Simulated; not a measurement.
Stretching the Ga1–I4 bond in GaH2I (SMILES [GaH2][I]) (multiplicity 1 held, fragments rigid). Energies count from the point at 2.512 Å.
Geometry at that point (charge 0, multiplicity 1):
```xyz
4

Ga    -0.82102    -1.27597     0.21510
H     -0.27059    -2.26515     1.28726
H     -2.09923    -1.41786    -0.66637
I      0.52493     0.81581    -0.13753
```

R- and RO- levels are restricted; in cc, def2 and unpolarised 6-31G sets they are followed outwards from rest. Unrestricted levels (U-) break spin symmetry where that is lower. Active spaces are followed from a long bond inwards. Levels need not reach the same state.

Correlated levels freeze the cores. Filled d and f shells under p-block atoms count as core.

Programs: an electronic-structure code with Gaussian orbitals. Values without a source in brackets are computed. In def2 rows elements past Kr take small-core potentials, without spin–orbit coupling.

```json
[
 {"level": "R-MP2/def2-SVP", "energy at R = 8.039 Å (eV)": "4.411"},
 {"level": "R-SCS-MP2/def2-SVP", "energy at R = 8.039 Å (eV)": "4.112"},
 {"level": "R-CCSD/def2-SVP", "energy at R = 8.039 Å (eV)": "4.082"},
 {"level": "U-CCSD/def2-SVP", "energy at R = 8.039 Å (eV)": "3.401"},
 {"level": "R-CCSD(T)/def2-SVP", "energy at R = 8.039 Å (eV)": "1.066"},
 {"level": "CASSCF(6,4)/def2-SVP", "energy at R = 8.039 Å (eV)": "[?]"},
 {"level": "SC-NEVPT2 on CASSCF(6,4)/def2-SVP", "energy at R = 8.039 Å (eV)": "3.541"},
 {"level": "FIC-NEVPT4(SD) on CASSCF(6,4)/def2-SVP", "energy at R = 8.039 Å (eV)": "3.485"},
 {"level": "FIC-MRCISD+Q on CASSCF(6,4)/def2-SVP", "energy at R = 8.039 Å (eV)": "3.448"}
]
```

At 8.039 Å the bond is broken and a single closed-shell reference fails: R-CCSD (like R-MP2 and R-SCS-MP2) ends too high and R-CCSD(T) falls far too low as its triples correction overshoots, so these values are failures of the method and not the bond's true energy.

Task: Fill in the missing entries.

Result: 
- CASSCF(6,4)/def2-SVP, energy at R = 8.039 Å (eV): 3.112

Doubts at one or more of the structures used: a restricted determinant that unrestricted orbitals would lower (R-MP2/def2-SVP, R-SCS-MP2/def2-SVP, R-CCSD/def2-SVP, R-CCSD(T)/def2-SVP); other coupled-cluster roots lie near (R-CCSD/def2-SVP, R-CCSD(T)/def2-SVP); T1 above 0.05 (R-CCSD/def2-SVP, R-CCSD(T)/def2-SVP); a spin-contaminated determinant (U-CCSD/def2-SVP); active orbitals that take no part (CASSCF(6,4)/def2-SVP, SC-NEVPT2 on CASSCF(6,4)/def2-SVP, FIC-NEVPT4(SD) on CASSCF(6,4)/def2-SVP, FIC-MRCISD+Q on CASSCF(6,4)/def2-SVP).
